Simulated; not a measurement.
Reaction (silylene formation by 1,1-elimination): `[SiH3]CN[SiH2]Cl` → `NC[SiH3]` + `[SiH]Cl`

Gas-phase electronic energies from the program, PBE0-D4/def2-TZVP geometries. CCSD(T)/CBS adds triple-zeta CCSD(T) − MP2 to the extrapolated MP2 energy (def2 sets, frozen cores). This one scheme is used for every species. DFT in def2-TZVPP. B3LYP here is the variant with VWN-RPA as its local correlation; programs differ in this. Each species was taken in one conformer, which may not be the lowest.

| level | ΔE (kcal/mol) | difference from CCSD(T)/CBS |
| --- | --- | --- |
| r2SCAN-D4 | 66.2 | 3.2 |
| B3LYP-D4 | 61.3 | -1.7 |
| ωB97M-V | 61.2 | -1.8 |
| B2PLYP | 61.0 | -2.0 |
| PBE | 57.8 | -5.2 |
| r2SCAN | 65.4 | 2.4 |
| B3LYP | 57.1 | -5.9 |
| HF/def2-TZVPP | 60.5 | -2.5 |
| MP2/def2-TZVPP | 66.7 | 3.7 |
| SCS-MP2/def2-TZVPP | 64.0 | 1.0 |
| CCSD/def2-TZVPP | 61.1 | -1.9 |
| CCSD(T)/def2-TZVPP | 61.6 | -1.4 |
| MP2/def2-QZVPP | 67.5 | 4.5 |
| SCS-MP2/def2-QZVPP | 65.0 | 2.0 |
| MP2/CBS(def2) | 68.0 | 5.0 |
| CCSD/CBS(def2) | 62.4 | -0.6 |
| CCSD(T)/CBS | 63.0 | 0 |

Largest T1 diagnostic among the species: 0.013.

In def2-TZVPP, CCSD(T) changes the Hartree–Fock value by +1.1 kcal/mol (the triples alone add +0.5 kcal/mol) and MP2 changes it by +6.2 kcal/mol. From PBE to PBE0 (25 % exact exchange), in def2-TZVPP and without D4, ΔE moves by +3.8 kcal/mol.

CCSD(T)/CBS has its own doubt, a few kJ/mol and more with outer-core shells, so smaller differences from it don't rank the levels.

Wall-clock times of runs on species here (3 to 13 atoms): PBE0-D4/def2-TZVPP single point (3 runs), 0.91 to 5.5 s each on 2 to 4 threads; B97M-V/def2-TZVPP single point (2 runs), 3.1 to 7.5 s each on 2 threads; PBE0-D4/def2-TZVP relaxation (3 runs), 5.5 to 57 s each on 2 to 4 threads; PBE0-D4/def2-TZVP vibrational analysis (2 runs), 11 to 81 s each on 2 threads. They ran on Arm Neoverse V1 or Arm Neoverse V2 (where recorded). Some hosts were shared, and the program was a development build.
